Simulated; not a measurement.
Reaction (isomerisation): `C=C1[SiH2]CC1Cl` → `C=C[SiH](Cl)C=C`

Program: an electronic-structure code. Geometries: PBE0-D4/def2-TZVP. ΔE: electronic, gas phase. CBS: MP2 limit from def2 TZ/QZ plus the TZ coupled-cluster correction, frozen cores. Functionals use def2-TZVPP. One conformer a species, not always the lowest.

`C=C1[SiH2]CC1Cl`:

Z-matrix (Å, degrees):
```
Si
C 1 1.874
C 1 2.387 2 39.4
C 1 1.897 2 76.9 3 17.2
H 1 1.486 2 118.7 3 133.0
H 1 1.487 2 115.2 3 -94.7
C 2 1.322 1 140.8 3 -166.3
Cl 3 1.791 1 149.7 2 76.2
H 3 1.093 1 105.5 2 -103.0
H 4 1.092 1 109.1 2 93.4
H 4 1.088 1 123.3 2 -136.1
H 7 1.084 2 121.6 1 -14.4
H 7 1.087 2 121.2 1 164.3
```

`C=C[SiH](Cl)C=C`:

Z-matrix (Å, degrees):
```
Si
C 1 1.850
C 1 1.852 2 111.9
Cl 1 2.067 2 109.7 3 -119.3
H 1 1.485 2 109.0 3 124.2
C 2 1.330 1 121.9 3 -118.3
H 2 1.089 1 119.4 3 61.6
C 3 1.330 1 122.6 2 11.7
H 3 1.089 1 118.7 2 -168.7
H 6 1.086 2 122.3 1 179.6
H 6 1.087 2 121.6 1 -0.7
H 8 1.087 3 121.7 1 -0.5
H 8 1.086 3 122.1 1 179.4
```

```tsv
level	ΔE (kJ/mol)
PBE0-D4	-135.2
MP2/def2-QZVPP	-149.3
```

What does CCSD(T)/CBS give? (Best estimate.)

The calculation gave: -157.2 kJ/mol. The listed levels differ from it by 22.0, 7.9 kJ/mol.

Largest T1 diagnostic among the species: 0.011.

The D4 term adds +4.3 kJ/mol with B3LYP and +1.8 kJ/mol with PBE0; it sums over pairs of atoms, weighted by their polarisabilities, and B3LYP, whose exchange is more repulsive, gets the larger term. In def2-TZVPP, CCSD(T) changes the Hartree–Fock value by +35.7 kJ/mol (the triples alone add +4.1 kJ/mol) and MP2 changes it by +43.1 kJ/mol.

B3LYP here is the variant with VWN-RPA as its local correlation; programs differ in this.

CCSD(T)/CBS has its own doubt, a few kJ/mol and more with outer-core shells, so smaller differences from it don't rank the levels.

Wall times of runs on species here (13 atoms): PBE0-D4/def2-TZVPP single point (2 runs), 3.3 to 3.6 s each; MP2/def2-QZVPP single point (2 runs), 4.4 to 6 s each; CCSD(T)/def2-TZVPP single point (2 runs), 6 to 7.5 s each; PBE0-D4/def2-TZVP relaxation (2 runs), 17 to 19 s each. They ran on one NVIDIA H100 GPU, with 2 threads of AMD EPYC 7R13. The hosts and some GPUs were shared with other jobs. The program was a development build.
